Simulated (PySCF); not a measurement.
MH₅ across group 17

Level: PBE0, basis family def2-TZVP, scalar-relativistic core potentials from Rb on and no relativity for lighter atoms.

Each entry is the lowest minimum that a search over a few typed start shapes (and spin states, where more than one is plausible) found, or that minimum re-optimised at the stated level; isomers with ligand–ligand bonds, or fragments after loss of a ligand pair, can lie lower. Open shells are unrestricted; no spin–orbit coupling; PySCF with density fitting.

| molecule | 2S+1 | point group | mean bond to the central atom (Å) | highest ω (cm⁻¹) | polar-tensor charge of the central atom | dipole (D) | gap (eV) |
| --- | --- | --- | --- | --- | --- | --- | --- |
| ClH₅ | 1 | C4v | 1.502 | 2893 | 1.63 | 1.00 | 4.70 |
| BrH₅ | 1 | C4v | 1.635 | 2424 | 1.64 | 0.59 | 4.45 |
| IH₅ | 1 | C4v | 1.780 | 2022 | 1.70 | 0.20 | 4.54 |
| AtH₅ | 1 | C4v | 1.893 | 1981 | 1.79 | 0.86 | 4.16 |

Spin–orbit coupling can matter for AtH₅.

Left out of the table are members whose search was unfinished or whose lowest solution was spin-contaminated, unstable, very soft or bonded differently.

Run times: 4 timed runs behind this (inputs of 6 atoms) took 10 to 49 s of wall time each, on 2 to 4 threads of AMD EPYC 7R43 (Zen 3) or Arm Neoverse N1 (where recorded). Some hosts were shared with other jobs.
